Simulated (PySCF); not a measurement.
Finite-field polarisability of Br²⁺ (bromine, charge +2)

[Ar] 3d10 4s2 4p3, high-spin 4S determinant. All numbers are calculated (PySCF 2.14, a scalar-relativistic core potential, in aug-cc-pVDZ-PP with ECP10MDF). Frozen: 3s2 3p6 3d10. Energy changes in a uniform field (μhartree):

| axis | F (au) | HF | MP2 | CCSD | CCSD(T) |
| --- | --- | --- | --- | --- | --- |
| x | 0.0049 | -101.125 | -98.276 | -97.642 | -97.728 |
| x | 0.0098 | -404.526 | -393.137 | -390.607 | -390.951 |

(1) Derive α along x at CCSD(T) from the two fields.

(2) And the mean polarisability at each level?

A double-zeta set is small for polarisabilities.

Answers

(1) With ΔE = −αF²/2 − γF⁴/24, α = −(16 ΔE(F) − ΔE(2F))/(6F²) = 8.140 bohr³.

(2) HF 8.423, MP2 8.186, CCSD 8.133, CCSD(T) 8.140 bohr³.
